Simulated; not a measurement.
Cs V, configuration [Kr] 4d10 5s2 5p3 (the NIST ground configuration). Calculated with a radial shooting solver on a logarithmic mesh with Libxc functionals: scalar-relativistic Kohn-Sham, r2SCAN, spin-polarised, spherical densities, finite nucleus; open shells are filled with parallel spins first (spin-orbit coupling, left out, can overturn this in heavy ions); meta-GGA in the generalised Kohn-Sham scheme; Fermi nuclear charge, rms radius 4.8041 fm.

Radial electron density D(r) = 4 pi r^2 rho(r):

```
   r/bohr * D(r) (the largest magnitude, 93.5, reaches the edge; | marks zero)
 0.003672 |          *
 0.004207 |            *
 0.004858 |               *
 0.005566 |                  *
 0.006377 |                     *
 0.007364 |                        *
 0.008437 |                            *
 0.009666 |                                *
  0.01116 |                                   *
  0.01279 |                                      *
  0.01477 |                                        *
  0.01692 |                                         *
  0.01939 |                                         *
  0.02239 |                                        *
  0.02565 |                                       *
  0.02963 |                                     *
  0.03394 |                                    *
  0.03889 |                                    *
  0.04491 |                                       *
  0.05145 |                                          *
  0.05895 |                                               *
  0.06808 |                                                    *
  0.07799 |                                                      *
  0.09007 |                                                     *
   0.1032 |                                                 *
   0.1182 |                                            *
   0.1365 |                                        *
   0.1564 |                                       *
   0.1792 |                                         *
    0.207 |                                             *
   0.2371 |                                              *
   0.2739 |                                          *
   0.3138 |                                 *
   0.3595 |                        *
   0.4151 |                 *
   0.4756 |               *
   0.5493 |                *
   0.6293 |                 *
    0.721 |                 *
   0.8327 |              *
    0.954 |          *
    1.093 |      *
    1.262 |    *
    1.446 |   *
     1.67 |  *
    1.913 | *
    2.192 |*
    2.532 |*
      2.9 *
    3.323 *
    3.838 *
    4.397 *
    5.078 *
```

D(r) has 4 maxima, at r = 0.0182, 0.0805, 0.230, 0.650 bohr, and minima at 0.0353, 0.152, 0.476 bohr, inside which lie 1.97, 11.17, 28.92 electrons.

Cost: the calculation behind this took 0.21 s of wall time on one thread (processor not recorded).
